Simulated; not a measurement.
Values are calculated unless marked as measured or tabulated.
The rutherfordium anion Rf- inside a hard spherical wall (all orbitals vanish at R), configuration held at [Rn] 5f14 6d3 7s2 and not refilled when levels cross. Level of theory: scalar-relativistic Kohn-Sham, PBE, spin-polarised, spherical densities, point nucleus; open shells are filled with parallel spins first (spin-orbit coupling, left out, can overturn this in heavy ions) (a radial shooting solver on a logarithmic mesh with Libxc functionals). Eigenvalues in eV for spin up, with the zero of energy where the potential of the charges vanishes at infinity; a dash marks a level that is unbound or too diffuse for the functional's potential to be trusted. A positive occupied level is held by the wall or, in an anion where self-interaction has pushed it up, behind a barrier. The pressure on the wall is -dE/dV.

| R (bohr) | E (hartree) | kinetic (hartree) | e(6p) | e(5f) | e(7s) | e(7p, empty) | e(6d) | e(7d, empty) | pressure (GPa) |
|---|---|---|---|---|---|---|---|---|---|
| 20 | -38524.8063 | 48611.099 | -28.816 | -12.624 | -2.043 | - | 1.766 | - | 0.00405 |
| 6 | -38524.6200 | 48611.759 | -22.875 | -6.503 | 2.474 | 8.628 | 6.881 | 19.045 | 9.42 |
| 5 | -38524.3767 | 48612.650 | -19.787 | -3.214 | 5.784 | 14.116 | 10.012 | 29.109 | 36.1 |
| 4 | -38523.6559 | 48615.272 | -14.519 | 2.627 | 13.850 | 27.230 | 16.353 | 50.155 | 184 |
| 3.5 | -38522.7365 | 48618.778 | -10.029 | 7.748 | 22.791 | 41.114 | 22.438 | 70.316 | 500 |
| 2.5 | -38515.2815 | 48648.067 | 13.356 | 32.975 | 79.797 | 119.91 | 55.734 | 172.11 | 6570 |
| 2 | -38498.2341 | 48711.808 | 52.983 | 68.772 | 179.95 | 244.50 | 110.95 | 319.59 | 35400 |

Run times: 7 timed runs behind this took 0.52 to 1.3 s of wall time each (median 0.66 s), on one thread (processor not recorded).
